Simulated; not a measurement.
Fl, configuration [Rn] 5f14 6d10 7s2 7p2 (a chosen configuration; the ground configuration is not known). Method: non-relativistic Kohn-Sham, LDA (Slater exchange, Perdew-Wang correlation), spin-polarised, spherical densities, point nucleus; open shells are filled with parallel spins first (spin-orbit coupling, left out, can overturn this in heavy ions); relativity is left out, which matters for an element this heavy; computed with a radial shooting solver on a logarithmic mesh with Libxc functionals.

X-ray form factor f0, the Fourier transform of the density (f0(0) = 114):

| sin(theta)/lambda (1/angstrom) | f0 (electrons) |
|---|---|
| 0.05 | 112.223 |
| 0.1 | 107.875 |
| 0.15 | 102.544 |
| 0.2 | 97.057 |
| 0.25 | 91.672 |
| 0.3 | 86.495 |
| 0.4 | 77.096 |
| 0.5 | 69.200 |
| 0.6 | 62.644 |
| 0.8 | 52.215 |
| 1 | 44.175 |
| 1.25 | 36.865 |
| 1.5 | 31.754 |
| 2 | 24.093 |

The calculation behind this took 0.16 s of wall time on one thread (processor not recorded).
